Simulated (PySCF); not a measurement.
Nuclear repulsion and electron count by hand

System: H₂Be, triplet, geometry from GFN2-xTB (such geometries of metal compounds can be far from the true shape) (a higher spin typed on purpose: for a closed-shell molecule this is an excited state). Level: WB97X/STO-3G run with PySCF. Sums are taken with unrounded values, so a last digit can differ.

Coordinates (Å):

```
atom         x         y         z
----  --------  --------  --------
Be1   -0.05315   0.26941   0.24031
H2     0.48592  -1.04045   0.16569
H3    -0.27331  -0.03718  -1.12695
```

Problem. Work out the nuclear repulsion energy and the numbers of alpha and beta electrons.

Solution. In atomic units each pair adds Z_i Z_j / r_ij, with r in bohr (1 bohr = 0.529177 Å).
| pair | r (Å) | r (bohr) | Z_i Z_j | term (Eh) |
|---|---|---|---|---|
| Be1-H2 | 1.4184 | 2.6804 | 4 | 1.4923 |
| Be1-H3 | 1.4184 | 2.6804 | 4 | 1.4923 |
| H2-H3 | 1.8039 | 3.4088 | 1 | 0.2934 |
The sum is 3.2780 Eh; PySCF gives 3.2780 Eh. The atomic numbers add up to 6, so at charge +0 there are 6 electrons; multiplicity 3 means 2 unpaired, so 4 alpha and 2 beta.
